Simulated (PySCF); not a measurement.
How methods differ on the ionisation energy of Ds⁷⁷⁺

Ds⁷⁷⁺ [Ar] 3d10 4s2 4p3 [4p1/2^2 4p3/2^1, M_J = 3/2] → Ds⁷⁸⁺ [Ar] 3d10 4s2 4p2 [4p1/2^2, M_J = 0], as a difference of total energies. Computed with PySCF 2.14 in an even-tempered Gaussian basis (15 s from 17 bohr⁻², ratio 2.8; 14 p from 22 bohr⁻², ratio 2.8; 9 d from 40 bohr⁻², ratio 2.8; 4 f from 91 bohr⁻², ratio 3), with the two-component X2C-1e Hamiltonian. Correlated levels: [Ne] frozen; the 70 highest virtual spinors dropped. "Screened" scales the spin-orbit matrix elements by Boettger's factors to mimic the two-electron term; Breit and QED terms are absent.

| method | ionisation energy (eV) |
| --- | --- |
| GHF (screened spin-orbit) | 6267.3 |
| GMP2 (screened spin-orbit) | 6268.2 |

Breit and QED terms and the two-electron picture change are absent.

The labels give the starting determinants; with spin-orbit coupling the two ends relaxed to ⟨J²⟩ = 3.75, ⟨L²⟩ = 2.94, ⟨S²⟩ = 1.74 and ⟨J²⟩ = 0.00, ⟨L²⟩ = 1.57, ⟨S²⟩ = 1.57.

For comparison: 6280 ± 120 eV (theoretical estimate listed by NIST; NIST Atomic Spectra Database, ionization energies).
